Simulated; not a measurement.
`C[N](C)[Sc]([F])[N](C)C` + `[CH3][Hf]([Cl])([Br])[O][SiH3]` → `C[N](C)[Sc]([F])[O][SiH3]` + `C[N](C)[Hf]([CH3])([Cl])[Br]`  (redistribution)

Isolated molecules relaxed with PBE0-D4/def2-TZVP; ΔE leaves out vibrations. CCSD(T)/CBS adds triple-zeta CCSD(T) − MP2 to the extrapolated MP2 energy (def2 sets, frozen cores). DFT in def2-TZVPP. B3LYP here is the variant with VWN-RPA as its local correlation; programs differ in this. HSE06 is defined as in plane-wave codes. def2 core potentials past Kr. For Br, Hf, Sc outer-core shells are correlated without core-valence functions, which leaves a few kJ/mol of doubt a bond. Scalar relativity is left out up to krypton. One conformer a species, not always the lowest.

```json
{"level": "LDA (SPW92)", "ΔE (kJ/mol)": "-13.6", "difference from CCSD(T)/CBS": "5.6"}
{"level": "PBE-D4", "ΔE (kJ/mol)": "-12.6", "difference from CCSD(T)/CBS": "6.6"}
{"level": "revPBE-D4", "ΔE (kJ/mol)": "-12.3", "difference from CCSD(T)/CBS": "6.9"}
{"level": "r2SCAN-D4", "ΔE (kJ/mol)": "-14.7", "difference from CCSD(T)/CBS": "4.5"}
{"level": "B97M-V", "ΔE (kJ/mol)": "-12.1", "difference from CCSD(T)/CBS": "7.1"}
{"level": "B3LYP-D4", "ΔE (kJ/mol)": "-12.7", "difference from CCSD(T)/CBS": "6.5"}
{"level": "r2SCANh-D4", "ΔE (kJ/mol)": "-15.4", "difference from CCSD(T)/CBS": "3.8"}
{"level": "r2SCAN0-D4", "ΔE (kJ/mol)": "-16.4", "difference from CCSD(T)/CBS": "2.8"}
{"level": "HSE06-D4", "ΔE (kJ/mol)": "-14.8", "difference from CCSD(T)/CBS": "4.4"}
{"level": "BHLYP-D4", "ΔE (kJ/mol)": "-14.8", "difference from CCSD(T)/CBS": "4.4"}
{"level": "CAM-B3LYP-D4", "ΔE (kJ/mol)": "-12.8", "difference from CCSD(T)/CBS": "6.4"}
{"level": "ωB97X-V", "ΔE (kJ/mol)": "-15.3", "difference from CCSD(T)/CBS": "3.9"}
{"level": "ωB97M-V", "ΔE (kJ/mol)": "-15.5", "difference from CCSD(T)/CBS": "3.7"}
{"level": "B2PLYP", "ΔE (kJ/mol)": "-14.5", "difference from CCSD(T)/CBS": "4.7"}
{"level": "PBE-QIDH", "ΔE (kJ/mol)": "-18.7", "difference from CCSD(T)/CBS": "0.5"}
{"level": "PBE", "ΔE (kJ/mol)": "-10.5", "difference from CCSD(T)/CBS": "8.7"}
{"level": "revPBE", "ΔE (kJ/mol)": "-9.2", "difference from CCSD(T)/CBS": "10.0"}
{"level": "BLYP", "ΔE (kJ/mol)": "-6.7", "difference from CCSD(T)/CBS": "12.5"}
{"level": "r2SCAN", "ΔE (kJ/mol)": "-14.1", "difference from CCSD(T)/CBS": "5.1"}
{"level": "PBE0", "ΔE (kJ/mol)": "-13.0", "difference from CCSD(T)/CBS": "6.2"}
{"level": "B3LYP", "ΔE (kJ/mol)": "-9.3", "difference from CCSD(T)/CBS": "9.9"}
{"level": "r2SCANh", "ΔE (kJ/mol)": "-14.7", "difference from CCSD(T)/CBS": "4.5"}
{"level": "r2SCAN0", "ΔE (kJ/mol)": "-15.7", "difference from CCSD(T)/CBS": "3.5"}
{"level": "HSE06", "ΔE (kJ/mol)": "-12.9", "difference from CCSD(T)/CBS": "6.3"}
{"level": "BHLYP", "ΔE (kJ/mol)": "-11.7", "difference from CCSD(T)/CBS": "7.5"}
{"level": "CAM-B3LYP", "ΔE (kJ/mol)": "-10.7", "difference from CCSD(T)/CBS": "8.5"}
{"level": "LC-ωPBE", "ΔE (kJ/mol)": "-14.5", "difference from CCSD(T)/CBS": "4.7"}
{"level": "RPA@PBE/def2-TZVPP", "ΔE (kJ/mol)": "-17.7", "difference from CCSD(T)/CBS": "1.5"}
{"level": "HF/def2-SVP", "ΔE (kJ/mol)": "-12.0", "difference from CCSD(T)/CBS": "7.2"}
{"level": "MP2/def2-SVP", "ΔE (kJ/mol)": "-25.3", "difference from CCSD(T)/CBS": "-6.1"}
{"level": "CCSD(T)/def2-SVP", "ΔE (kJ/mol)": "-20.7", "difference from CCSD(T)/CBS": "-1.5"}
{"level": "HF/def2-TZVPP", "ΔE (kJ/mol)": "-12.8", "difference from CCSD(T)/CBS": "6.4"}
{"level": "CCSD/def2-TZVPP", "ΔE (kJ/mol)": "-18.3", "difference from CCSD(T)/CBS": "0.9"}
{"level": "CCSD(T)/def2-TZVPP", "ΔE (kJ/mol)": "-19.1", "difference from CCSD(T)/CBS": "0.1"}
{"level": "HF/def2-QZVPP", "ΔE (kJ/mol)": "-12.7", "difference from CCSD(T)/CBS": "6.5"}
{"level": "MP2/def2-QZVPP", "ΔE (kJ/mol)": "-23.3", "difference from CCSD(T)/CBS": "-4.1"}
{"level": "SCS-MP2/def2-QZVPP", "ΔE (kJ/mol)": "-21.2", "difference from CCSD(T)/CBS": "-2.0"}
{"level": "HF/CBS(def2)", "ΔE (kJ/mol)": "-12.6", "difference from CCSD(T)/CBS": "6.6"}
{"level": "MP2/CBS(def2)", "ΔE (kJ/mol)": "-23.4", "difference from CCSD(T)/CBS": "-4.2"}
{"level": "CCSD/CBS(def2)", "ΔE (kJ/mol)": "-18.4", "difference from CCSD(T)/CBS": "0.8"}
{"level": "CCSD(T)/CBS", "ΔE (kJ/mol)": "-19.2", "difference from CCSD(T)/CBS": "0"}
```

Largest T1 diagnostic among the species: 0.015.

Leaving LDA and LC-ωPBE aside and taking each functional with its dispersion term where it has one, the values, not all of them listed here, spread over 8.1 kJ/mol, from PBE-QIDH to BLYP-D4. LDA lies −3.1 kJ/mol from PBE without D4. In def2-TZVPP, CCSD(T) changes the Hartree–Fock value by −6.3 kJ/mol (the triples alone add −0.8 kJ/mol) and MP2 changes it by −10.5 kJ/mol.

CCSD(T)/CBS has its own doubt, a few kJ/mol and more with outer-core shells, so smaller differences from it don't rank the levels.

Wall-clock times of runs on species here (12 to 20 atoms): CCSD(T)/def2-SVP single point (4 runs), 1.8 to 4.9 s each on one NVIDIA H100 GPU, with 2 to 4 threads; PBE-D4/def2-TZVPP single point (4 runs), 3 to 6.5 s each on one NVIDIA H100 GPU, with 2 to 4 threads; LC-wPBE/def2-TZVPP single point (4 runs), 4.4 to 6.5 s each on one NVIDIA H100 GPU, with 2 to 4 threads; r2SCAN-D4/def2-TZVPP single point (4 runs), 4.4 to 8 s each on one NVIDIA H100 GPU, with 2 to 4 threads; MP2/def2-QZVPP single point (4 runs), 6 to 12 s each on one NVIDIA H100 GPU, with 2 to 4 threads; PBE0-D4/def2-TZVP vibrational analysis (3 runs), 2 to 3.4 min each on one NVIDIA H100 GPU, with 2 threads. The processor was AMD EPYC 7R13. The hosts and some GPUs were shared, and the program was a development build.
